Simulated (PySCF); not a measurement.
# 15N chemical shifts

Theoretical values (PySCF): shieldings: GIAO PBE0/pcSseg-1, GFN2-xTB geometry. One conformer, in vacuum, rapidly exchanging positions averaged, no relativistic terms.

Shieldings were converted by a linear fit to measured shifts: 15N: δ = -148.07 − 0.921σ (rms 6.3 ppm, 71 shifts vs CH3NO2, solution or neat liquid). A few per cent of atoms miss by over 2 rms, more outside the fitted compound classes.

**Question.** Give the 15N shifts of `c1ccc(C2CC2)nc1`, `[H]/N=C\C1=CC=CCC=C1`, `C[C@@H]1[C@H]2[C@H]3C[C@]1(C#N)[C@H]32`, `N#C[C@@]12C=C[C@@H](CC1)C2`.

**Answer.** 
```json
{"compound": "c1ccc(C2CC2)nc1", "environment": "pyridine-type ring nitrogen", "δ (ppm)": "-83.4"}
{"compound": "[H]/N=C\\C1=CC=CCC=C1", "environment": "imine nitrogen", "δ (ppm)": "-70.6"}
{"compound": "C[C@@H]1[C@H]2[C@H]3C[C@]1(C#N)[C@H]32", "environment": "nitrile nitrogen", "δ (ppm)": "-112.0"}
{"compound": "N#C[C@@]12C=C[C@@H](CC1)C2", "environment": "nitrile nitrogen", "δ (ppm)": "-117.3"}
```

Time and hardware: 4 timed runs behind this (PBE0/pcSseg-1 NMR shielding; inputs of 18 atoms) needed 24 to 41 s of wall time each, on one thread of various Arm Neoverse and Intel Xeon processors. The hosts were shared with other jobs, which can slow a run.
